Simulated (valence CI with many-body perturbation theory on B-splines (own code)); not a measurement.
**Mc in brief**

Method: relativistic CI+MBPT: five valence electrons over a frozen Dirac-Fock core [Rn] 5f14 6d10, radial functions for each j: 9 s, 9 p, 8 d, 6 f, 3 g, 1 h, with the one-electron correlation potential Σ1 (screened to all orders), the two-electron term Σ2, the three-electron term Σ3, Breit, model QED; selected single and double excitations, second order for the rest, scaled by the run's own slope (own B-spline code, finite nucleus).

Mean errors against measured p-block spectra of neutral and singly charged atoms are about 60 cm⁻¹ for light ones, 150 cm⁻¹ for heavy ones and 200 to 350 for 6p and 7p shells, the worst levels three or four times that.

Levels are named by their leading jj configuration (3d3/2^4 stands for four electrons in 3d with j = 3/2), which in mixed levels can hold well under half, so a name can repeat and another be missing.

Rates and lifetimes use the calculated energies. Strong lines usually hold to 10 to 20 %, long lifetimes can be off by a factor of two.

Question: What is the ground level?

Answer: (7s^2 7p1/2^2 7p3/2) J=3/2, composition 44 % 7s²7p³ ²P° + 28 % 7s²7p³ ⁴S° + 25 % 7s²7p³ ²D°, g = 1.383.

Question: What is the ionisation energy?

Answer: 5.3007 eV.

Question: What are the static dipole polarisabilities of the lowest levels?

Answer: (7s^2 7p1/2^2 7p3/2) J=3/2 84.9 (tensor -34) bohr³, of which the core gives 4.75. The recommended value for the atom is 71 ± 20 bohr³ (Schwerdtfeger and Nagle, table of static dipole polarizabilities (2023 update)).

Question: Where does the other parity begin?

Answer: At (7s^2 7p1/2^2 8s) J=1/2, 16751 cm⁻¹.

Question: Among levels below 37463 cm⁻¹, which E1 lines absorb most strongly from the ground level?

Answer: to (7s^2 7p1/2^2 7d5/2) J=5/2 at 332.4 nm, f = 0.370; to (7s^2 7p1/2^2 8s) J=1/2 at 597.0 nm, f = 0.179; to (7s^2 7p1/2^2 8d5/2) J=5/2 at 279.9 nm, f = 0.123.

Question: How well does LS coupling describe the low levels?

Answer: Among the lowest 15 levels the leading LS term, summed over configurations, holds 41 % on average. For single configurations the figures are 39 % in LS and 96 % in jj coupling. Terms mix most in the J = 3/2 level at 28638 cm⁻¹, where the leading one holds 32 %.

Run time: the run behind this took 3 min of wall time on one thread of Arm Neoverse V2. The host was shared with other jobs, which can slow a run.
